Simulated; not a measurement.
Series BEt2X: PBE-D4/def2-TZVP single points on relaxed structures, gas phase. Binding counts from free atoms in the multiplicity of their measured ground term, without zero-point energy. A dash marks a value that wasn't run or was left out as unsound. The structures are stationary points that may keep the symmetry of their start. Remarks come from the PBE and PBE0 runs and from stability tests at other levels; not every state was tested. HOMO above LUMO (over both spins in singlets and doublets, within one spin in higher multiplets; at PBE or PBE0), or a gap under 0.15 eV within one spin, warns that the state may not be the lowest or that an electron is smeared out.

```csv
species,atoms,state,geometry,HOMO (eV),LUMO (eV),gap (eV),vertical IE (eV),vertical triplet (eV),binding per atom (eV),point group (within 0.1 Å),remarks
BEt2(CN) (C5H10BN),17,singlet,PBE-D4/def2-SVP,-7.39,-3.11,4.28,10.09,4.10,4.43,–,–
BEt2(OiPr) (C7H17BO),26,singlet,PBE-D4/def2-SVP,-6.16,-0.61,5.55,8.86,5.30,4.25,–,–
BEt2Ph (C10H15B),26,singlet,PBE-D4/def2-SVP,-6.06,-2.05,4.02,8.44,3.68,4.69,–,–
BEt2(iBu) (C8H19B),28,singlet,r2SCAN-D4/def2-SVP,-6.43,-1.45,4.98,–,–,4.19,–,"gap within one spin near zero at PBE or PBE0 (+1 doublet), HOMO above LUMO (+1 doublet), gap within one spin near zero at PBE or PBE0 (triplet), HOMO above LUMO (triplet)"
```

The gap (eV) runs from 4.02 (BEt2Ph) to 5.55 (BEt2(OiPr)). The vertical IE (eV) runs from 8.44 (BEt2Ph) to 10.09 (BEt2(CN)). The vertical triplet (eV) runs from 3.68 (BEt2Ph) to 5.30 (BEt2(OiPr)).

Timing: 19 of the runs behind this (inputs of 17 to 28 atoms) took 3.5 to 67 s of wall time each (median 16 s), on 4 threads of various AMD EPYC, Arm Neoverse and Intel Xeon processors. Among them: PBE-D4/def2-TZVP single point (11 runs, 17 to 28 atoms), 3.5 to 27 s each; PBE-D4/def2-SVP relaxation (3 runs, 17 to 26 atoms), 14 to 31 s each; r2SCAN-D4/def2-SVP relaxation (28 atoms), 67 s. Each time covers all that its run computed. The hosts were shared, and the program was a development build.
